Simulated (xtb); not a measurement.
C2H9FSi2, SMILES C[SiH2][Si@H](C)F. All values are semi-empirical tight-binding results from xtb (GFN2-xTB unless named), good for trends rather than for accurate numbers. Geometry: GFN2-xTB. The structure was generated by enumeration; whether it is a known compound was not checked. Other conformers were not sampled.

Optimised geometry:

```xyz
14

C      2.1325    -1.5032     0.2679
Si     1.1452    -0.2919    -0.8142
Si    -0.5818     0.6286     0.4134
C     -1.8803    -0.6208     1.0144
F     -1.3876     1.6356    -0.5748
H      2.9562    -1.9404    -0.2878
H      1.5111    -2.3199     0.6247
H      2.5532    -1.0075     1.1383
H      2.0836     0.7250    -1.3153
H      0.6848    -1.0348    -2.0005
H     -0.2430     1.5295     1.5184
H     -1.4673    -1.3002     1.7542
H     -2.7312    -0.1189     1.4679
H     -2.2589    -1.2224     0.1917
```
Charge 0, spin multiplicity 1.

| Quantity | Result |
|---|---|
| orbital gap | 4.45 eV |
| dipole moment | 2.21 D |
| zero-point energy | 63.0 kcal/mol |
| G − E(el) at 298.15 K (modified RRHO) | 41.5 kcal/mol |
| static polarisability (D4 model) | 83.9 bohr³ |
| solvation energy, GFN2-xTB/ALPB(water) | -1.0 kcal/mol |
| solvation energy, GFN2-xTB/ALPB(acetonitrile) | -3.2 kcal/mol |

Computed atomic charges and the Wiberg bond orders between heavy atoms:
charges (e) C1 -0.21, Si2 0.38, Si3 0.47, C4 -0.20, F5 -0.30, H6 0.02, H7 0.02, H8 0.02, H9 -0.10, H10 -0.09, H11 -0.09, H12 0.02, H13 0.04, H14 0.03. Bond orders C1–Si2 0.92, Si2–Si3 0.81, Si3–C4 0.91, Si3–F5 1.08.
